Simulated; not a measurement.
C₉H₁₆B, a doped cluster cut from the lattice of diamond (B on a surface site). Charge 0, multiplicity 2. Geometry PBE-D4/def2-SVP, that of the charge -1 singlet; atoms count from 1.

```xyz
26

C     1.0716    0.4632   -1.3266
C     1.4123    0.2471    1.1726
C    -0.4495    1.6911    0.2469
C    -1.3393   -0.2056   -1.1344
C    -1.1489   -0.4637    1.3767
C     0.4670   -1.7679   -0.2943
C     0.9971    1.1966    0.0301
C     0.0931   -0.7304   -1.3729
B     0.3881   -1.0541    1.1980
C    -1.4522    0.5171    0.2254
H     2.1110    0.1004   -1.4981
H     0.8401    1.1755   -2.1558
H     2.4757   -0.0625    1.0185
H     1.3936    0.8111    2.1378
H    -0.7186    2.4339   -0.5433
H    -0.5195    2.2237    1.2230
H    -1.6300    0.4905   -1.9587
H    -2.0584   -1.0560   -1.1660
H    -1.2802    0.0689    2.3510
H    -1.9125   -1.2805    1.3680
H     1.4888   -2.1658   -0.5126
H    -0.2264   -2.6413   -0.3756
H     1.6631    2.0957   -0.0278
H     0.1322   -1.1677   -2.4037
H     0.6863   -1.8644    2.1188
H    -2.4848    0.9449    0.3031
```

Single mean-field runs in def2-TZVP are fitted with def2-universal-jkfit.

Q: Estimate the Mulliken populations from the PBE0/def2-TZVP orbitals of the program.

A: 
```json
{"atom": "C1", "charge (e)": "-0.32", "spin (α − β)": "0.00"}
{"atom": "C2", "charge (e)": "-0.30", "spin (α − β)": "0.14"}
{"atom": "C3", "charge (e)": "-0.31", "spin (α − β)": "0.02"}
{"atom": "C4", "charge (e)": "-0.31", "spin (α − β)": "0.02"}
{"atom": "C5", "charge (e)": "-0.27", "spin (α − β)": "0.22"}
{"atom": "C6", "charge (e)": "-0.30", "spin (α − β)": "0.14"}
{"atom": "C7", "charge (e)": "0.11", "spin (α − β)": "0.01"}
{"atom": "C8", "charge (e)": "0.11", "spin (α − β)": "0.01"}
{"atom": "B9", "charge (e)": "-0.13", "spin (α − β)": "0.17"}
{"atom": "C10", "charge (e)": "0.10", "spin (α − β)": "0.00"}
{"atom": "H11", "charge (e)": "0.10", "spin (α − β)": "0.00"}
{"atom": "H12", "charge (e)": "0.10", "spin (α − β)": "0.00"}
{"atom": "H13", "charge (e)": "0.12", "spin (α − β)": "0.04"}
{"atom": "H14", "charge (e)": "0.11", "spin (α − β)": "0.00"}
{"atom": "H15", "charge (e)": "0.11", "spin (α − β)": "0.00"}
{"atom": "H16", "charge (e)": "0.10", "spin (α − β)": "0.00"}
{"atom": "H17", "charge (e)": "0.11", "spin (α − β)": "0.00"}
{"atom": "H18", "charge (e)": "0.10", "spin (α − β)": "0.00"}
{"atom": "H19", "charge (e)": "0.12", "spin (α − β)": "0.02"}
{"atom": "H20", "charge (e)": "0.12", "spin (α − β)": "0.02"}
{"atom": "H21", "charge (e)": "0.12", "spin (α − β)": "0.04"}
{"atom": "H22", "charge (e)": "0.11", "spin (α − β)": "0.00"}
{"atom": "H23", "charge (e)": "0.09", "spin (α − β)": "0.03"}
{"atom": "H24", "charge (e)": "0.09", "spin (α − β)": "0.03"}
{"atom": "H25", "charge (e)": "0.01", "spin (α − β)": "0.06"}
{"atom": "H26", "charge (e)": "0.10", "spin (α − β)": "0.04"}
```
Mulliken values depend strongly on the basis.

Q: Where does the spin sit?

A: Summed by element: C 0.56, B 0.17, H 0.27, of 1 unpaired in all. Largest on single atoms: C5 0.22, B9 0.17, C6 0.14.

Q: And the Mayer bond orders between heavy atoms (over 0.3)?

A: C1–C7 1.00 (1.54 Å); C1–C8 1.00 (1.54 Å); C2–C7 1.00 (1.54 Å); C2–B9 0.92 (1.66 Å); C3–C7 1.00 (1.54 Å); C3–C10 0.99 (1.54 Å); C4–C8 1.00 (1.54 Å); C4–C10 0.99 (1.54 Å); C5–B9 0.84 (1.66 Å); C5–C10 1.04 (1.54 Å); C6–C8 1.00 (1.54 Å); C6–B9 0.92 (1.66 Å).
